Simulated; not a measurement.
Species: Ni26+. Configuration: [He] (the NIST ground configuration).

All-electron calculation, scalar-relativistic Kohn-Sham, SCAN, spin-polarised, spherical densities, finite nucleus; meta-GGA in the generalised Kohn-Sham scheme; Fermi nuclear charge, rms radius 3.7757 fm. Program: a radial shooting solver on a logarithmic mesh with Libxc functionals.

Energy parts (hartree):
total: -774.77513
kinetic: 791.17136
electron-nucleus: -1583.42640
Hartree: 35.08305
exchange-correlation: -17.60314

Orbitals (lengths in bohr, moments of r in powers of bohr; r(max) is where P^2 peaks):
| orbital | occ. | eigenvalue (hartree) | r(max) | <r> | <r^2> | <r^4> |
|---|---|---|---|---|---|---|
| 1s | 2 | -372.8178 | 0.03528 | 0.05357 | 0.003848 | 0.00003760 |

The highest occupied level is 1s at -10144.9 eV. The electron density at the nucleus is 1.802e+04 e/bohr^3 (large components only). The density falls to 0.001 e/bohr^3 at r = 0.30 bohr. Summed over all electrons, <r^2> = 0.007696 bohr^2, which gives a Langevin (diamagnetic) susceptibility term of -0.0061 x 10^-6 cm^3/mol.

The run behind this took 0.03 s of wall time on one thread (processor not recorded).
